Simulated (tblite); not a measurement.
C₅H₇ClF₂ (charge +1 and doublet state).
SMILES with atom numbers: `[CH2+:1][CH:2][C@@H:3]([Cl:4])[CH2:5][CH:6]([F:7])[F:8]` (hydrogens: H9, H10 on C1; H11 on C2; H12 on C3; H13, H14 on C5; H15 on C6)

Computed with GFN2-xTB (tblite), gas phase: L-BFGS steps from a force-field or distance-geometry start until the largest atomic force falls under 0.01 eV/Å.

Step 38: E = -754.8879 eV
```
atom  x, y, z in Å  |  force x, y, z in eV/Å
C1     -2.2622    0.5403   -0.9794   -0.018   0.005  -0.002
C2     -1.3060    0.3546   -0.0667    0.005  -0.003  -0.012
C3     -0.3190   -0.7586   -0.0980    0.065  -0.036   0.014
Cl4     0.1346   -1.2811   -1.7520    0.011  -0.011   0.022
C5      0.8990   -0.6149    0.7969    0.032   0.004   0.022
C6      1.7961    0.5761    0.3811    0.005  -0.003   0.011
F7      2.8286    0.6455    1.2254   -0.018   0.000  -0.044
F8      2.2857    0.3755   -0.8546   -0.032   0.037   0.033
H9     -2.9035    1.4064   -0.9641   -0.005   0.041  -0.010
H10    -2.4395   -0.1728   -1.7713   -0.019   0.007  -0.016
H11    -1.2382    1.0022    0.7998   -0.025  -0.004   0.025
H12    -0.8749   -1.6377    0.2871   -0.010  -0.023  -0.003
H13     0.6064   -0.4617    1.8386   -0.021   0.010  -0.023
H14     1.5315   -1.5072    0.7450   -0.007   0.009  -0.002
H15     1.2570    1.5416    0.3904    0.037  -0.033  -0.016
```

Step 39: E = -754.8885 eV
```
atom  x, y, z in Å  |  force x, y, z in eV/Å
C1     -2.2599    0.5412   -0.9817   -0.023   0.005  -0.004
C2     -1.3087    0.3527   -0.0642    0.003  -0.005  -0.013
C3     -0.3209   -0.7601   -0.0949    0.075  -0.022   0.021
Cl4     0.1362   -1.2776   -1.7484    0.007  -0.027   0.004
C5      0.8984   -0.6140    0.7986    0.041   0.005   0.031
C6      1.7963    0.5758    0.3806   -0.006   0.001  -0.002
F7      2.8347    0.6420    1.2182   -0.038  -0.004  -0.053
F8      2.2768    0.3765   -0.8591   -0.019   0.030   0.034
H9     -2.9027    1.4062   -0.9666   -0.001   0.045  -0.007
H10    -2.4328   -0.1677   -1.7784   -0.015   0.002  -0.009
H11    -1.2454    0.9988    0.8038   -0.025  -0.014   0.024
H12    -0.8732   -1.6415    0.2917   -0.008  -0.005  -0.013
H13     0.6057   -0.4615    1.8399   -0.018   0.018  -0.010
H14     1.5320   -1.5052    0.7468   -0.007  -0.005  -0.002
H15     1.2593    1.5422    0.3918    0.035  -0.024   0.001
```

Step 40: E = -754.8890 eV
```
atom  x, y, z in Å  |  force x, y, z in eV/Å
C1     -2.2586    0.5420   -0.9837   -0.017   0.005  -0.003
C2     -1.3113    0.3506   -0.0623    0.002  -0.008  -0.011
C3     -0.3216   -0.7619   -0.0917    0.053   0.001   0.016
Cl4     0.1377   -1.2753   -1.7449    0.006  -0.040  -0.012
C5      0.8984   -0.6129    0.8004    0.031   0.000   0.027
C6      1.7963    0.5757    0.3802   -0.014   0.002  -0.012
F7      2.8397    0.6387    1.2112   -0.035  -0.005  -0.042
F8      2.2690    0.3780   -0.8626   -0.005   0.018   0.015
H9     -2.9019    1.4072   -0.9689    0.009   0.036  -0.003
H10    -2.4278   -0.1628   -1.7852   -0.012   0.002   0.003
H11    -1.2526    0.9955    0.8076   -0.023  -0.029   0.015
H12    -0.8715   -1.6453    0.2957   -0.003   0.015  -0.022
H13     0.6048   -0.4611    1.8410   -0.011   0.026   0.008
H14     1.5326   -1.5032    0.7482    0.000  -0.020   0.002
H15     1.2623    1.5427    0.3931    0.018  -0.003   0.018
```

Problem. Estimate the geometry and energy of step 41. (The exact step hangs on the optimiser's Hessian estimate; all steps are aligned on step 40, rigid shifts and turns removed.)

Solution. E = -754.8894 eV, largest force 0.049 eV/Å
```
atom  x, y, z in Å  |  force x, y, z in eV/Å
C1     -2.2580    0.5427   -0.9851   -0.003   0.006   0.000
C2     -1.3130    0.3490   -0.0612    0.001  -0.010  -0.007
C3     -0.3212   -0.7631   -0.0892    0.017   0.017   0.002
Cl4     0.1387   -1.2747   -1.7427    0.006  -0.046  -0.015
C5      0.8990   -0.6122    0.8022    0.011  -0.006   0.015
C6      1.7960    0.5756    0.3797   -0.015   0.003  -0.015
F7      2.8426    0.6364    1.2057   -0.013  -0.004  -0.018
F8      2.2637    0.3794   -0.8647    0.003   0.008  -0.011
H9     -2.9012    1.4087   -0.9706    0.020   0.020   0.001
H10    -2.4247   -0.1594   -1.7898   -0.011   0.005   0.012
H11    -1.2580    0.9927    0.8103   -0.020  -0.041   0.005
H12    -0.8703   -1.6476    0.2979    0.003   0.028  -0.024
H13     0.6041   -0.4604    1.8420   -0.004   0.029   0.020
H14     1.5330   -1.5022    0.7491    0.007  -0.026   0.009
H15     1.2648    1.5431    0.3945   -0.001   0.017   0.026
```

The energy changes by -0.0004 eV. The first-order estimate −F·Δx gives -0.0005 eV and the mean of the old and new forces, exact on a quadratic surface, -0.0004 eV. The step makes an angle of 75° with the force vector and moves no atom by more than 0.007 Å.

The cost below is that of the whole relaxation. The run took 0.37 s on one thread, AMD EPYC 9R45 (x86_64), shared host with 96 logical CPUs at a one-minute load of 22.
